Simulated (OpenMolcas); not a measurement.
## Pa3+: moving or changing the point charges

Pa3+ among 6 point charges of -1 e arranged as an octahedron (Oh), 2.33 Å from the ion.
```
   2.3300    0.0000    0.0000  -1.00
   0.0000    2.3300    0.0000  -1.00
  -2.3300    0.0000    0.0000  -1.00
   0.0000   -2.3300    0.0000  -1.00
   0.0000    0.0000    2.3300  -1.00
   0.0000    0.0000   -2.3300  -1.00
```

```json
{
 "Program": "OpenMolcas",
 "Method": "CASSCF",
 "Basis": "ANO-RCC-VDZP [8s7p5d3f1g]",
 "Scalar Hamiltonian": "DKH2, point nucleus",
 "Active space": "2 electrons in 7 orbitals (5f)",
 "State averaging": "2S+1 = 3 even, 21 roots; 2S+1 = 1 even, 28 roots kept (CI in the orbitals of an earlier block)",
 "Spin-orbit coupling": "state interaction with AMFI integrals over the reference wave functions"
}
```

Runs around this geometry, states (labels of O, the rotations of Oh). Energies in cm-1 above the lowest state or level, χT in cm3 K/mol; under a threefold ground state the first gap can be a small split of the lowest multiplet, not the spin-orbit step.

```tsv
R (Å)	Ground state	First state of that spin	First gap with spin-orbit (degeneracies)	Width of lowest J	χT at 300 K
2.33	3T1	3T2 752.7	525.0 (1, 3)	1676	1.102
2.53	3T1	3T2 494.0	350.1 (1, 3)	1145	1.345
2.74	3T1	3T2 326.4	234.7 (1, 3)	783	1.497
```

Taking the width of the lowest J multiplet as R^-n, n = -ln(783 / 1676) / ln(2.74 / 2.33) = 4.7 between the shortest and longest distance.

Point charges carry no covalency, so the field is a model and not that of real ligands. No measured value stands beside these numbers.

Run times: 3 timed runs behind this took 8 to 20 s of wall time each, on one thread of Arm Neoverse V2 (where recorded). Launch command: `OMP_NUM_THREADS=1 MOLCAS_MEM=2252 MOLCAS_PROJECT=a pymolcas a.inp > a.log`. Some hosts were shared, so the times are rough.
